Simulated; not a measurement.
Reactions of CH₅GaSSi (`[SiH3][GaH][CH]=S`).

Gas-phase electronic energies from the program, PBE0-D4/def2-TZVP geometries. CCSD(T)/CBS adds triple-zeta CCSD(T) − MP2 to the extrapolated MP2 energy (def2 sets, frozen cores). This one scheme is used for every species, atoms too. For atomizations the MP2-based limit and the directly extrapolated one differ by several kJ/mol either way, and by 10 to 25 for some Ge, Se and Sn compounds, so smaller differences from it don't rank the levels. DFT in def2-TZVPP. B3LYP here is the variant with VWN-RPA as its local correlation; programs differ in this. No spin–orbit coupling; open shells (•) take unrestricted orbitals. Spin–orbit coupling would lower the free atoms: a little for C, S, Si; clearly for Ga. Bonds to Ga are less sure, by a few kJ/mol each and by 10 to 20 or more in all where they break to atoms, as the def2 sets lack core-valence functions. Scalar relativity is left out up to krypton. One conformer a species, not always the lowest. Close contacts that the SMILES don't draw, and that count in the energies: S···Ga 2.59 Å in `[SiH3][GaH][CH]=S`.

```csv
reaction,CCSD(T)/CBS(def2) (kJ/mol)
`[SiH3][GaH][CH]=S` + `[OH][AlH2]` → `[AlH2][O][GaH][CH]=S` + SiH₄,?
`[SiH3][GaH][CH]=S` + `C=C(O)O` → `C=C(O)OC=S` + `[SiH3][GaH2]`,61
`[SiH3][GaH][CH]=S` + H₂ → `[SiH3][GaH2]` + `C=S`,4
`[SiH3][GaH][CH]=S` + `BS` → `B[S][GaH][SiH3]` + `C=S`,-76
`[SiH3][GaH][CH]=S` + `N[SiH3]` → `[SiH3][NH][GaH][SiH3]` + `C=S`,-54
`[SiH3][GaH][CH]=S` + HCl → `[SiH3][GaH][Cl]` + `C=S`,-114
`[SiH3][GaH][CH]=S` + H₂O → `[OH][GaH][CH]=S` + SiH₄,?
`[SiH3][GaH][CH]=S` + `[OH][AlH2]` → `[AlH2][O][GaH][SiH3]` + `C=S`,-65
`[SiH3][GaH][CH]=S` + `O[SiH2]O` → `O[SiH2]OC=S` + `[SiH3][GaH2]`,56
`[SiH3][GaH][CH]=S` → C• + Ga• + 5 H• + S• + Si•,?
```

(1) Fill in the missing values. (Best estimate.)

Largest T1 diagnostic: 0.018, for `[SiH3][GaH][CH]=S`.

Results:

(1) The program gave: `[SiH3][GaH][CH]=S` + `[OH][AlH2]` → `[AlH2][O][GaH][CH]=S` + SiH₄: -48.4 kJ/mol; `[SiH3][GaH][CH]=S` + H₂O → `[OH][GaH][CH]=S` + SiH₄: -33.2 kJ/mol; `[SiH3][GaH][CH]=S` → C• + Ga• + 5 H• + S• + Si•: +2641.7 kJ/mol.

Wall times of runs on species here (2 to 12 atoms): PBE0-D4/def2-TZVPP single point (20 runs), 0.05 to 6 s each on 2 to 4 threads; PBE0-D4/def2-TZVP relaxation (20 runs), 0.15 to 98 s each on 2 to 4 threads, plus one NVIDIA H100 GPU for one of the runs; CCSD(T)/def2-TZVPP single point (20 runs), 0.1 s to 4.5 min each on 2 to 4 threads, plus one NVIDIA H100 GPU for 2 of the runs; PBE0-D4/def2-TZVP vibrational analysis (18 runs), 0.15 s to 2.8 min each on 2 to 4 threads, plus one NVIDIA H100 GPU for one of the runs. They ran on various AMD EPYC, Arm Neoverse and Intel Xeon processors (where recorded). Some hosts and some GPUs were shared with other jobs. The program was a development build.
